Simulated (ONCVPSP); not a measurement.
**Building the ONCV potential for Pt (PBE, scalar-relativistic).**

The input file (ONCVPSP 4.0.1):

```
# ATOM AND REFERENCE CONFIGURATION
# atsym  z   nc   nv     iexc    psfile
  Pt 78.00   12    2        4      upf
#
#   n    l    f
    1    0    2.00
    2    0    2.00
    2    1    6.00
    3    0    2.00
    3    1    6.00
    3    2   10.00
    4    0    2.00
    4    1    6.00
    4    2   10.00
    4    3   14.00
    5    0    2.00
    5    1    6.00
    5    2    9.00
    6    0    1.00
#
# PSEUDOPOTENTIAL AND OPTIMIZATION
# lmax
    2
#
#   l,   rc,      ep,       ncon, nbas, qcut
    0    1.85    0.00    5    9    2.70
    1    1.65    0.03    4    8    4.40
    2    1.45    0.00    4    7    7.60
#
# LOCAL POTENTIAL
# lloc, lpopt,  rc(5),   dvloc0
    4    5    1.20    6.00
#
# VANDERBILT-KLEINMAN-BYLANDER PROJECTORs
# l, nproj, debl
    0    2    3.50
    1    2    1.40
    2    1    0.80
#
# MODEL CORE CHARGE
# icmod, fcfact, rcfact
    3    3.25    1.25
#
# LOG DERIVATIVE ANALYSIS
# epsh1, epsh2, depsh
   -2.00    5.00    0.02
#
# OUTPUT GRID
# rlmax, drl
    6.00    0.01
#
# TEST CONFIGURATIONS
# ncnf
    4
# nvcnf
#   n    l    f
    2
    5    2    9.00
    6    0    0.00
#
    2
    5    2    8.00
    6    0    0.00
#
    2
    5    2    7.00
    6    0    0.00
#
    2
    5    2    9.00
    6    0    0.50
#
```

Command:

```bash
oncvpsp.x < Pt.dat > Pt.out
```

Output (shortened: citation, most of the input echo, consistency checks and plot data are left out):

```
ONCVPSP  (Optimized Norm-Conservinng Vanderbilt PSeudopotential)
scalar-relativistic version 4.0.1

#   n    l    f        energy (Ha)
    1    0    2.00    -2.8825898E+03
    2    0    2.00    -5.0638549E+02
    2    1    6.00    -4.3878888E+02
    3    0    2.00    -1.1894639E+02
    3    1    6.00    -9.9265241E+01
    3    2   10.00    -7.7944108E+01
    4    0    2.00    -2.5560096E+01
    4    1    6.00    -1.9107263E+01
    4    2   10.00    -1.1275922E+01
    4    3   14.00    -2.5752918E+00
    5    0    2.00    -3.7417935E+00
    5    1    6.00    -2.0586542E+00
    5    2    9.00    -2.2568882E-01
    6    0    1.00    -2.0797764E-01

Reference configufation results
  iterations    29
  all-electron total energy (Ha)   -1.84135155D+04

Begin loop to  construct optimized pseudo wave functions
and semi-local pseudopoentials for all angular momenta

   Wellstate for l =  0  n =  8
     eigenvalue =   3.2920
     asymptotic potential =   3.7920
     half-point radius =  3.4551

Calculating optimized projector #   1

 for l=   0

    Fraction of norm inside rc  0.134824
    Optimizing pswf for qcut=   2.69 a_B^-1,  ecut=   3.62 Ha

optimize: ERROR ps0norm > uunorm, code will stop
```

The run stopped because the continuity conditions at rc already need more norm inside rc than the all-electron wave has, so norm conservation cannot be met.

The run took about 0.38 s on one core of a shared server CPU.
